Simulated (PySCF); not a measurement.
tin atom (Sn), triplet (all electrons, no relativity).

The PySCF input:
```python
from pyscf import gto, scf, dft

mol = gto.Mole()
mol.atom = '''
    Sn    0.00000000    0.00000000    0.00000000
'''
mol.basis = 'sto-3g'
mol.spin = 2
mol.verbose = 4
mol.build()

mf = dft.ROKS(mol)
mf.xc = 'm062x'
mf.kernel()
```

Task: What does this run give for the <S^2>, number of basis functions, total energy?

Result: 
```yaml
"<S^2>": 2.000
number_of_basis_functions: 27
total_energy: -5965.3896 Eh
```

These values belong to the state on which the SCF converged, which isn't shown to be the lowest.
